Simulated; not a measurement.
The numbers below are computed, except where a source is named.
All-electron atom: Bk III in [Rn] 5f9. Level of theory: scalar-relativistic Kohn-Sham, exchange-only B88, spin-polarised, spherical densities, finite nucleus; open shells are filled with parallel spins first (spin-orbit coupling, left out, can overturn this in heavy ions); Fermi nuclear charge, rms radius 5.82 fm (estimated from 0.836 A^(1/3) + 0.57 fm) (a radial shooting solver on a logarithmic mesh with Libxc functionals).

Local quantities along the radius. ELF = 1/(1 + alpha^2) is the electron localisation function; alpha = (tau - tau_W)/tau_unif compares the Pauli kinetic energy density with that of the uniform gas (summed over spins). tau is taken from the large components.

```
   r/bohr * ELF (the largest magnitude, 1, reaches the edge; | marks zero)
0.0005156 |                                                      *
0.0006933 |                                                      *
0.0009321 |                                                      *
 0.001243 |                                                      *
 0.001671 |                                                      *
 0.002247 |                                                      *
 0.003021 |                                                      *
  0.00403 |                                                      *
 0.005418 |                                                     *
 0.007284 |                                                   *
 0.009793 |                                           *
  0.01306 |                           *
  0.01756 |                 *
  0.02361 |                         *
  0.03174 |                                      *
  0.04234 |                                       *
  0.05692 |                         *
  0.07653 |                    *
   0.1029 |                                   *
   0.1372 |                                  *
   0.1845 |                *
   0.2481 |                                 *
   0.3335 |                                    *
   0.4484 |                *
    0.598 |                             *
   0.8041 |                                *
    1.081 |                       *
    1.453 |                            *
    1.939 |                           *
    2.606 |          *
    3.504 |*
    4.711 *
```

On this mesh the ELF has minima near r = 0.018, 0.066, 0.18, 0.45, 1.1 bohr, which separate the shells, and maxima near 0.037 (0.75), 0.12 (0.70), 0.29 (0.71), 0.70 (0.64), 1.7 (0.55).

Cost: the run behind this needed 0.45 s of wall time on one thread (processor not recorded).
